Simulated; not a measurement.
Results of a calculation; reference values are marked as such.
At III, configuration [Hg] 6p3.

Code: a radial shooting solver on a logarithmic mesh with Libxc functionals. Model: Dirac Kohn-Sham, PBE, spin-unpolarised, spherical densities, finite nucleus; open shells are shared between the two j in proportion to 2j + 1; Fermi nuclear charge, rms radius 5.5391 fm.

Energy parts (hartree):
| part | energy |
|---|---|
| total | -22918.4423 |
| kinetic | 27019.5163 |
| electron-nucleus | -58222.5669 |
| Hartree | 8699.5905 |
| exchange-correlation | -414.9821 |

Orbitals (lengths in bohr, moments of r in powers of bohr; r(90%) holds 90 % of the orbital's charge):
| orbital | occ. | eigenvalue (hartree) | r(90%) | <r^2> | <r^4> |
|---|---|---|---|---|---|
| 1s1/2 | 2 | -3516.564 | 0.0281 | 0.0003254 | 2.957e-07 |
| 2s1/2 | 2 | -637.5412 | 0.100 | 0.004856 | 0.00004170 |
| 2p1/2 | 2 | -613.4592 | 0.0872 | 0.003395 | 0.00002434 |
| 2p3/2 | 4 | -517.9217 | 0.0995 | 0.004571 | 0.00004102 |
| 3s1/2 | 2 | -156.0626 | 0.244 | 0.03142 | 0.001496 |
| 3p1/2 | 2 | -145.0780 | 0.235 | 0.02844 | 0.001286 |
| 3p3/2 | 4 | -123.5415 | 0.259 | 0.03470 | 0.001886 |
| 3d3/2 | 4 | -105.5382 | 0.233 | 0.02633 | 0.001222 |
| 3d5/2 | 6 | -101.0089 | 0.239 | 0.02801 | 0.001368 |
| 4s1/2 | 2 | -37.28829 | 0.521 | 0.1490 | 0.03197 |
| 4p1/2 | 2 | -32.45374 | 0.527 | 0.1503 | 0.03331 |
| 4p3/2 | 4 | -27.07559 | 0.576 | 0.1802 | 0.04773 |
| 4d3/2 | 4 | -19.21002 | 0.595 | 0.1847 | 0.05335 |
| 4d5/2 | 6 | -18.20692 | 0.610 | 0.1947 | 0.05923 |
| 4f5/2 | 6 | -7.95838 | 0.653 | 0.2044 | 0.07883 |
| 4f7/2 | 8 | -7.71970 | 0.662 | 0.2101 | 0.08328 |
| 5s1/2 | 2 | -7.52498 | 1.12 | 0.6978 | 0.6932 |
| 5p1/2 | 2 | -5.79596 | 1.20 | 0.7840 | 0.8959 |
| 5p3/2 | 4 | -4.70037 | 1.32 | 0.9526 | 1.328 |
| 5d3/2 | 4 | -2.23483 | 1.63 | 1.382 | 3.053 |
| 5d5/2 | 6 | -2.09010 | 1.68 | 1.475 | 3.490 |
| 6s1/2 | 2 | -1.36291 | 2.70 | 3.990 | 23.25 |
| 6p1/2 | 1 | -0.94921 | 3.16 | 5.354 | 43.07 |
| 6p3/2 | 2 | -0.81044 | 3.52 | 6.631 | 65.79 |
| 7s1/2 | 0 | -0.41008 | 6.14 | 21.05 | 620.4 |

The highest occupied level is 6p3/2 at -22.053 eV. Summed over all electrons, <r^2> = 54.45 bohr^2, which gives a Langevin (diamagnetic) susceptibility term of -43.1 x 10^-6 cm^3/mol. The density falls to 0.001 e/bohr^3 at r = 4.04 bohr. For comparison, the ionisation energy in NIST's Atomic Spectra Database is 26.58 eV (semi-empirical). In exact Kohn-Sham theory the highest level is minus the ionisation energy, but local and semilocal functionals leave it too shallow, through self-interaction and a potential that decays too fast; potentials with the right tail come closer. The electron density at the nucleus is 3.504e+06 e/bohr^3.

Beside tabulated values, note that spin-unpolarised runs miss the spin-polarisation part of the exchange energy of open shells.

The calculation behind this took 0.27 s of wall time on one thread (processor not recorded).
